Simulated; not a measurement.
Species: Pu II. Configuration: [Rn] 5f6 7p1 (not the ground configuration).

Calculated with a radial shooting solver on a logarithmic mesh with Libxc functionals: Dirac Kohn-Sham, exchange-only B88, spin-unpolarised, spherical densities, point nucleus; open shells fill j = l - 1/2 first.

Energy parts (hartree):
total: -29688.0169
kinetic: 36903.0216
electron-nucleus: -77114.8649
Hartree: 11018.3730
exchange: -494.5466

Orbitals (lengths in bohr, moments of r in powers of bohr; r(max) is where P^2 peaks; r(90%) holds 90 % of the orbital's charge):
\begin{tabular}{lrrrrr}
orbital & occ. & eigenvalue (hartree) & r(max) & r(90%) & <r^4> \\ \hline
1s1/2 & 2 & -4487.761 & 0.007793 & 0.0245 & 1.739e-07 \\
2s1/2 & 2 & -845.0701 & 0.04692 & 0.0866 & 0.00002335 \\
2p1/2 & 2 & -815.1828 & 0.03330 & 0.0749 & 0.00001329 \\
2p3/2 & 4 & -658.4054 & 0.04250 & 0.0888 & 0.00002605 \\
3s1/2 & 2 & -214.8631 & 0.1326 & 0.210 & 0.0008303 \\
3p1/2 & 2 & -201.3296 & 0.1226 & 0.202 & 0.0007023 \\
3p3/2 & 4 & -164.9978 & 0.1409 & 0.229 & 0.001146 \\
3d3/2 & 4 & -143.8512 & 0.1081 & 0.204 & 0.0007211 \\
3d5/2 & 6 & -136.5753 & 0.1129 & 0.211 & 0.0008285 \\
4s1/2 & 2 & -55.51366 & 0.2948 & 0.443 & 0.01668 \\
4p1/2 & 2 & -49.38785 & 0.2907 & 0.445 & 0.01691 \\
4p3/2 & 4 & -39.81206 & 0.3258 & 0.497 & 0.02632 \\
4d3/2 & 4 & -30.14424 & 0.3132 & 0.503 & 0.02727 \\
4d5/2 & 6 & -28.39708 & 0.3232 & 0.519 & 0.03077 \\
4f5/2 & 6 & -15.67603 & 0.2735 & 0.523 & 0.03161 \\
4f7/2 & 8 & -15.21228 & 0.2778 & 0.530 & 0.03351 \\
5s1/2 & 2 & -12.53182 & 0.6092 & 0.903 & 0.2935 \\
5p1/2 & 2 & -10.11832 & 0.6257 & 0.945 & 0.3501 \\
5p3/2 & 4 & -7.79265 & 0.6981 & 1.06 & 0.5518 \\
5d3/2 & 4 & -4.27826 & 0.7506 & 1.21 & 0.9230 \\
5d5/2 & 6 & -3.93350 & 0.7741 & 1.25 & 1.059 \\
5f5/2 & 6 & -0.29900 & 0.9871 & 2.33 & 16.73 \\
5f7/2 & 0 & -0.26229 & 1.009 & 2.46 & 21.55 \\
6s1/2 & 2 & -2.00742 & 1.297 & 2.02 & 7.391 \\
6p1/2 & 2 & -1.31679 & 1.417 & 2.31 & 12.38 \\
6p3/2 & 4 & -0.95586 & 1.624 & 2.69 & 22.99 \\
7p1/2 & 1 & -0.21335 & 4.108 & 6.89 & 960.3 \\
7p3/2 & 0 & -0.18093 & 4.741 & 7.80 & 1582 \\
\end{tabular}

The highest occupied level is 7p1/2 at -5.806 eV. The configuration is held as typed, so some empty levels lie below it. Summed over all electrons, <r^2> = 83.38 bohr^2, which gives a Langevin (diamagnetic) susceptibility term of -66 x 10^-6 cm^3/mol.

Time and hardware: the calculation behind this took 0.21 s of wall time on one thread (processor not recorded).
